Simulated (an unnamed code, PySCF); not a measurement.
Pulling on the O4–H5 bond in H5InO2 (SMILES O.[OH][InH2]) (multiplicity 1 held, fragments rigid). Energies count from the point at 0.961 Å.
Geometry at that point (charge 0, multiplicity 1):
```xyz
8

In     0.4201    -0.2189    -0.1392
H      0.7427    -1.6827     0.6963
H      1.3773     0.9660    -0.9266
O     -1.5639    -0.0458    -0.7180
H     -2.0730    -0.8612    -0.7017
O     -0.7531     1.1936     1.4167
H     -1.4861     0.9747     0.7855
H     -0.6080     2.1458     1.3756
```

Restricted levels (R-, RO-) in cc, def2 and unpolarised 6-31G sets keep to the state of the molecule at rest. Unrestricted levels (U-) break spin symmetry where that is lower. Left out are points that failed, MP2 points that dive below the minimum, coupled-cluster points behind a jump of the amplitudes or a sharp parting from full CI or MRCI, small-basis points behind a change of solution, and semi-empirical points at long bonds. Curves can end on different states.

Frozen-core correlation. Filled d and f shells under p-block atoms count as core. Rows in 3-21G, LANL2DZ carry no dispersion term and start afresh at each structure; the Pople sets are all-electron and without relativity. LANL2DZ brings its own core potentials from Na on.

Programs: the unnamed code with Gaussian orbitals; PySCF for 3-21G rows, LANL2DZ rows. Each number belongs to the level named beside it. In def2 rows elements past Kr take small-core potentials, without spin–orbit coupling.

Energies in eV.

```csv
R (Å),R-HF/3-21G,U-HF/LANL2DZ,U-B3LYP/def2-TZVPP,R-MP2/def2-TZVPP
0.769,1.66,1.57,1.53,1.54
0.865,0.35,0.28,0.29,0.29
0.961,0.00,0.00,0.00,0.00
1.058,0.17,0.24,0.20,0.20
1.154,0.61,0.75,0.65,0.66
1.298,1.49,1.70,1.50,1.53
1.442,2.47,2.56,2.37,2.43
1.682,4.03,3.19,3.68,3.78
1.923,5.38,3.39,4.46,4.84
2.211,6.71,3.46,4.87,5.73
2.596,8.05,3.48,5.05,left out
3.076,9.22,3.47,5.12,left out
```

Doubts at one or more of the structures used: a restricted determinant that unrestricted orbitals would lower (R-HF/3-21G, R-MP2/def2-TZVPP); a spin-contaminated determinant (U-HF/LANL2DZ, U-B3LYP/def2-TZVPP).
